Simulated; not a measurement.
Results of a calculation; reference values are marked as such.
Question: These are the eigenvalues of the occupied orbitals of an atom or ion with whole-number occupations (eV). Code: a radial shooting solver on a logarithmic mesh with Libxc functionals. Model: scalar-relativistic Kohn-Sham, PBEsol, spin-polarised, spherical densities, finite nucleus; Fermi nuclear charge, rms radius of each element as measured or else 0.836 A^(1/3) + 0.57 fm.

| orbital | eigenvalue |
|---|---|
| 1s up | -153716.7 |
| 1s down | -153716.7 |
| 2s up | -30091.23 |
| 2s down | -30091.22 |
| 2p up | -23843.41 |
| 2p down | -23843.40 |
| 3s up | -7873.109 |
| 3s down | -7873.106 |
| 3p up | -6181.493 |
| 3p down | -6181.491 |
| 3d up | -4963.797 |
| 3d down | -4963.795 |
| 4s up | -2143.443 |
| 4s down | -2143.436 |
| 4p up | -1593.642 |
| 4p down | -1593.634 |
| 4d up | -1129.629 |
| 4d down | -1129.620 |
| 4f up | -669.4054 |
| 4f down | -669.3981 |
| 5s up | -514.0029 |
| 5s down | -513.9971 |
| 5p up | -335.7999 |
| 5p down | -335.7935 |
| 5d up | -174.5241 |
| 5d down | -174.5109 |
| 6s up | -87.3057 |
| 6s down | -87.2458 |
| 6p up | -46.3805 |
| 6p down | -46.1727 |
| 5f up | -28.3123 |
| 5f down | -28.2508 |
| 7s up | -18.6769 |

Which element is it, and in what charge state? The configuration may be excited. Open shells, if any, are filled with parallel spins first.

Answer: Z = 103, lawrencium, charge +2: Lr2+ in [Rn] 5f14 7s1. The list shows which subshells hold electrons but not how many an open one holds; the 1s level, -5649 hartree, gives Z - s = 106.3 by -(Z - s)^2/2, which with screening and relativity narrows Z to a few neighbours, and the depths of the outer levels then fix element, charge and occupations together.

The run behind this needed 0.48 s (wall time) on one thread (processor not recorded).
